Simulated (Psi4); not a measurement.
H$_{8}$Ga$_{2}$N$_{2}$, triplet, geometry from GFN2-xTB of the parent state (such geometries of metal compounds can be far from the true shape) (a higher spin typed on purpose: for a closed-shell molecule this is an excited state); R2SCAN/STO-3G in Psi4 1.11.

Input for Psi4:
```
memory 2 GB

molecule mol {
0 3
  Ga    1.433257   -0.049141   -0.012427
  Ga   -1.433306    0.049058    0.004694
  N     0.048927    1.428563   -0.001842
  H     0.065426    2.051404   -0.811816
  H     0.074824    2.042069    0.815184
  H     2.195824   -0.060525    1.328230
  H     2.146227   -0.088494   -1.379180
  N    -0.048752   -1.428266    0.029461
  H    -0.075434   -2.068357   -0.766675
  H    -0.064204   -2.024080    0.859737
  H    -2.178815    0.089336    1.354358
  H    -2.163554    0.059145   -1.353439
}

set basis sto-3g
set reference uks

energy('r2scan')
print_variables()
```

Task: Write the output that Psi4 gives for this input, abridged.

Result: 
```
   => Loading Basis Set <=

    Name: STO-3G
    Role: ORBITAL
    Keyword: BASIS

         ---------------------------------------------------------
                                   SCF
               by Justin Turney, Rob Parrish, Andy Simmonett
                          and Daniel G. A. Smith
                              UKS Reference
         ---------------------------------------------------------

  ==> Geometry <==

    Molecular point group: c1
    Full point group: C1

    Geometry (in Angstrom), charge = 0, multiplicity = 3:

       Center              X                  Y                   Z               Mass
    ------------   -----------------  -----------------  -----------------  -----------------
         GA           1.433260625316    -0.049134905167    -0.011854963747    68.925573500000
         GA          -1.433302374684     0.049064094833     0.005266036253    68.925573500000
         N            0.048930625316     1.428569094833    -0.001269963747    14.003074004430
         H            0.065429625316     2.051410094833    -0.811243963747     1.007825032230
         H            0.074827625316     2.042075094833     0.815756036253     1.007825032230
         H            2.195827625316    -0.060518905167     1.328802036253     1.007825032230
         H            2.146230625316    -0.088487905167    -1.378607963747     1.007825032230
         N           -0.048748374684    -1.428259905167     0.030033036253    14.003074004430
         H           -0.075430374684    -2.068350905167    -0.766102963747     1.007825032230
         H           -0.064200374684    -2.024073905167     0.860309036253     1.007825032230
         H           -2.178811374684     0.089342094833     1.354930036253     1.007825032230
         H           -2.163550374684     0.059151094833    -1.352866963747     1.007825032230

  Running in c1 symmetry.

  Rotational constants: A =      0.20023  B =      0.05392  C =      0.04475 [cm^-1]
  Rotational constants: A =   6002.86640  B =   1616.57613  C =   1341.67309 [MHz]
  Nuclear repulsion =  555.992654160215920

  Charge       = 0
  Multiplicity = 3
  Electrons    = 84
  Nalpha       = 43
  Nbeta        = 41

  ==> Algorithm <==

  SCF Algorithm Type is DF.
  DIIS enabled.
  MOM disabled.
  Fractional occupation disabled.
  Guess Type is SAD.
  Energy threshold   = 1.00e-06
  Density threshold  = 1.00e-06
  Integral threshold = 1.00e-12

  ==> Primary Basis <==

  Basis Set: STO-3G
    Blend: STO-3G
    Number of shells: 30
    Number of basis functions: 54
    Number of Cartesian functions: 56
    Spherical Harmonics?: true
    Max angular momentum: 2

  ==> DFT Potential <==

   => LibXC <=

    Version 7.1.2
    S. Lehtola, C. Steigemann, M. J. T. Oliveira, and M. A. L. Marques,  SoftwareX 7, 1–5 (2018) (10.1016/j.softx.2017.11.002)

   => Composite Functional: R2SCAN <=

    r2SCAN Meta-GGA XC Functional  (0.1021/acs.jpclett.0c02405)
    J. W. Furness, A. D. Kaplan, J. Ning, J. P. Perdew, J. Sun  J. Phys. Chem. Lett.  11, 8208–8215, 2020

    Deriv               =              1
    GGA                 =           TRUE
    Meta                =           TRUE

    Exchange Hybrid     =          FALSE
    MP2 Hybrid          =          FALSE

   => Exchange Functionals <=

    1.0000   XC_MGGA_X_R2SCAN

   => Correlation Functionals <=

    1.0000   XC_MGGA_C_R2SCAN

   => LibXC Density Thresholds  <==

    XC_MGGA_C_R2SCAN:  1.00E-15
    XC_MGGA_X_R2SCAN:  1.00E-11

   => Molecular Quadrature <=

    Radial Scheme          =       TREUTLER
    Pruning Scheme         =           NONE
    Nuclear Scheme         =       TREUTLER

    Blocking Scheme        =         OCTREE
    BS radius alpha        =              1
    Pruning alpha          =              1
    Radial Points          =             75
    Spherical Points       =            302
    Total Points           =         254448
    Total Blocks           =           1944
    Max Points             =            256
    Max Functions          =             48
    Weights Tolerance      =       1.00E-15

   => Loading Basis Set <=

    Name: (STO-3G AUX)
    Role: JKFIT
    Keyword: DF_BASIS_SCF

  ==> Integral Setup <==

  SCF_SUBTYPE=INCORE selected. In-core MEM_DF algorithm will be used.
  Using in-core AOs.

  ==> MemDFJK: Density-Fitted J/K Matrices <==

    J tasked:                   Yes
    K tasked:                    No
    wK tasked:                   No
    Algorithm:                 Core
    Schwarz Cutoff:           1E-12
    Mask sparsity (%):       9.3278
    Fitting Condition:        1E-10

   => Auxiliary Basis Set <=

  Basis Set: (STO-3G AUX)
    Blend: DEF2-UNIVERSAL-JKFIT
    Number of shells: 218
    Number of basis functions: 830
    Number of Cartesian functions: 1088
    Spherical Harmonics?: true
    Max angular momentum: 5

  Minimum eigenvalue in the overlap matrix is 2.8892797754E-01.
  Reciprocal condition number of the overlap matrix is 1.1608178880E-01.
    Using symmetric orthogonalization.

  ==> Pre-Iterations <==

  SCF Guess: Superposition of Atomic Densities via on-the-fly atomic UHF (no occupation information).

   -------------------------
    Irrep   Nso     Nmo
   -------------------------
     A         54      54
   -------------------------
    Total      54      54
   -------------------------

  ==> Iterations <==

                           Total Energy        Delta E     RMS |[F,P]|

   @DF-UKS iter SAD: -3913.19620542522489   -3.91320e+03   0.00000e+00
   @DF-UKS iter   1: -3915.75528757990332   -2.55908e+00   2.07741e-02 ADIIS/DIIS
   @DF-UKS iter   2: -3828.35744940686027    8.73978e+01   7.93212e-02 ADIIS/DIIS
   @DF-UKS iter   3: -3917.08408168268943   -8.87266e+01   1.25384e-02 ADIIS/DIIS
   @DF-UKS iter   4: -3917.34623117988849   -2.62149e-01   7.97123e-03 ADIIS/DIIS
   @DF-UKS iter   5: -3910.08705820765954    7.25917e+00   6.68287e-02 ADIIS/DIIS
[...]
   @DF-UKS iter  46: -3917.32328137588638   -1.24885e-01   7.31822e-03 ADIIS/DIIS
   @DF-UKS iter  47: -3917.20948249144385    1.13799e-01   7.54192e-03 ADIIS/DIIS
   @DF-UKS iter  48: -3917.28766826193169   -7.81858e-02   7.62260e-03 ADIIS/DIIS
   @DF-UKS iter  49: -3917.22952902955603    5.81392e-02   7.62503e-03 ADIIS/DIIS
   @DF-UKS iter  50: -3917.44528665362895   -2.15758e-01   3.48345e-03 ADIIS/DIIS
   @DF-UKS iter  51: -3917.21623695915150    2.29050e-01   7.57573e-03 ADIIS/DIIS
   @DF-UKS iter  52: -3917.21242661639781    3.81034e-03   7.56999e-03 ADIIS/DIIS
   @DF-UKS iter  53: -3917.21216545118068    2.61165e-04   7.57035e-03 ADIIS/DIIS
   @DF-UKS iter  54: -3917.45033896568430   -2.38174e-01   3.09467e-03 ADIIS/DIIS
   @DF-UKS iter  55: -3917.22665878505859    2.23680e-01   7.61257e-03 ADIIS/DIIS
   @DF-UKS iter  56: -3917.41256826582185   -1.85909e-01   5.22284e-03 ADIIS/DIIS
   @DF-UKS iter  57: -3917.35179429334084    6.07740e-02   6.89677e-03 ADIIS/DIIS
   @DF-UKS iter  58: -3917.45689848387201   -1.05104e-01   2.47389e-03 ADIIS/DIIS
   @DF-UKS iter  59: -3917.36416707168837    9.27314e-02   6.65397e-03 ADIIS/DIIS
   @DF-UKS iter  60: -3917.46733876307189   -1.03172e-01   6.16682e-04 ADIIS/DIIS
   @DF-UKS iter  61: -3917.32782717419877    1.39512e-01   7.25941e-03 ADIIS/DIIS
   @DF-UKS iter  62: -3917.44883786557330   -1.21011e-01   3.23731e-03 ADIIS/DIIS
   @DF-UKS iter  63: -3917.44671107166914    2.12679e-03   3.40306e-03 ADIIS/DIIS
   @DF-UKS iter  64: -3917.42036020971318    2.63509e-02   4.90439e-03 ADIIS/DIIS
   @DF-UKS iter  65: -3917.46446040425917   -4.41002e-02   1.46504e-03 ADIIS/DIIS
   @DF-UKS iter  66: -3917.46223707998888    2.22332e-03   1.83766e-03 ADIIS/DIIS
   @DF-UKS iter  67: -3917.45235679871621    9.88028e-03   2.94839e-03 ADIIS/DIIS
   @DF-UKS iter  68: -3917.44023098645994    1.21258e-02   3.85330e-03 ADIIS/DIIS
   @DF-UKS iter  69: -3917.45472976587007   -1.44988e-02   2.72758e-03 ADIIS/DIIS
   @DF-UKS iter  70: -3917.45198355619959    2.74621e-03   2.98222e-03 ADIIS/DIIS
   @DF-UKS iter  71: -3917.41094282148970    4.10407e-02   5.30618e-03 ADIIS/DIIS
   @DF-UKS iter  72: -3917.26624528808816    1.44698e-01   7.71785e-03 ADIIS/DIIS
   @DF-UKS iter  73: -3917.46235697555949   -1.96112e-01   1.83574e-03 ADIIS/DIIS
   @DF-UKS iter  74: -3917.43145856187584    3.08984e-02   4.37184e-03 ADIIS/DIIS
   @DF-UKS iter  75: -3917.35804968225557    7.34089e-02   6.77810e-03 ADIIS/DIIS
   @DF-UKS iter  76: -3917.45912600019210   -1.01076e-01   2.26684e-03 ADIIS/DIIS
   @DF-UKS iter  77: -3917.35504363337668    1.04082e-01   6.81915e-03 ADIIS/DIIS
   @DF-UKS iter  78: -3917.40166110408654   -4.66175e-02   5.62508e-03 ADIIS/DIIS
   @DF-UKS iter  79: -3917.43685212131459   -3.51910e-02   4.06180e-03 ADIIS/DIIS
   @DF-UKS iter  80: -3917.44590759783569   -9.05548e-03   3.47131e-03 ADIIS/DIIS
   @DF-UKS iter  81: -3917.40840043131584    3.75072e-02   5.38582e-03 ADIIS/DIIS
   @DF-UKS iter  82: -3917.44512643550615   -3.67260e-02   3.52736e-03 ADIIS/DIIS
   @DF-UKS iter  83: -3917.43323058067062    1.18959e-02   4.26787e-03 ADIIS/DIIS
   @DF-UKS iter  84: -3917.45556403677438   -2.23335e-02   2.65649e-03 ADIIS/DIIS
   @DF-UKS iter  85: -3917.46355572084485   -7.99168e-03   1.65255e-03 ADIIS/DIIS
   @DF-UKS iter  86: -3917.46781298508540   -4.25726e-03   5.95853e-04 ADIIS/DIIS
   @DF-UKS iter  87: -3917.42589506777131    4.19179e-02   4.65457e-03 ADIIS/DIIS
   @DF-UKS iter  88: -3917.46499560318807   -3.91005e-02   1.39304e-03 ADIIS/DIIS
   @DF-UKS iter  89: -3917.46629359557392   -1.29799e-03   1.10310e-03 ADIIS/DIIS
   @DF-UKS iter  90: -3917.45685469321643    9.43890e-03   2.52631e-03 ADIIS/DIIS
   @DF-UKS iter  91: -3917.44296551545767    1.38892e-02   3.67740e-03 ADIIS/DIIS
   @DF-UKS iter  92: -3917.44509114724087   -2.12563e-03   3.53054e-03 ADIIS/DIIS
   @DF-UKS iter  93: -3917.44582642985552   -7.35283e-04   3.47791e-03 ADIIS/DIIS
   @DF-UKS iter  94: -3917.44677907687219   -9.52647e-04   3.40816e-03 ADIIS/DIIS
   @DF-UKS iter  95: -3917.44650977385072    2.69303e-04   3.42806e-03 ADIIS/DIIS
   @DF-UKS iter  96: -3917.45180017635175   -5.29040e-03   3.00724e-03 ADIIS/DIIS
   @DF-UKS iter  97: -3917.45969786425439   -7.89769e-03   2.20308e-03 ADIIS/DIIS
   @DF-UKS iter  98: -3917.22709749382466    2.32600e-01   7.64450e-03 ADIIS/DIIS
   @DF-UKS iter  99: -3917.46786063468790   -2.40763e-01   5.80875e-04 ADIIS/DIIS
   @DF-UKS iter 100: -3917.44169499221744    2.61656e-02   3.76186e-03 ADIIS/DIIS

PsiException: Could not converge SCF iterations in 100 iterations.

  Failed to converge.

Traceback (most recent call last):
  File "psi4", line 375, in <module>
  File "<string>", line 33, in <module>
  File "site-packages/psi4/driver/driver.py", line 533, in energy
  File "site-packages/psi4/driver/procrouting/proc.py", line 2760, in run_scf
  File "site-packages/psi4/driver/procrouting/proc.py", line 2047, in scf_helper
  File "site-packages/psi4/driver/procrouting/scf_proc/scf_iterator.py", line 93, in scf_compute_energy
  File "site-packages/psi4/driver/procrouting/scf_proc/scf_iterator.py", line 86, in scf_compute_energy
  File "site-packages/psi4/driver/procrouting/scf_proc/scf_iterator.py", line 609, in scf_iterate

psi4.driver.p4util.exceptions.SCFConvergenceError: Could not converge SCF iterations in 100 iterations.

Printing out the relevant lines from the Psithon --> Python processed input file:
      H    -2.163554    0.059145   -1.353439
    ""","mol")
    core.IO.set_default_namespace("mol")
    core.set_global_option("BASIS", "sto-3g")
    core.set_global_option("REFERENCE", "uks")
--> energy('r2scan')
    print_variables()

!-------------------------------------------------------!
!                                                       !
!  Could not converge SCF iterations in 100 iterations. !
!                                                       !
!-------------------------------------------------------!
```

Convergence was not reached.
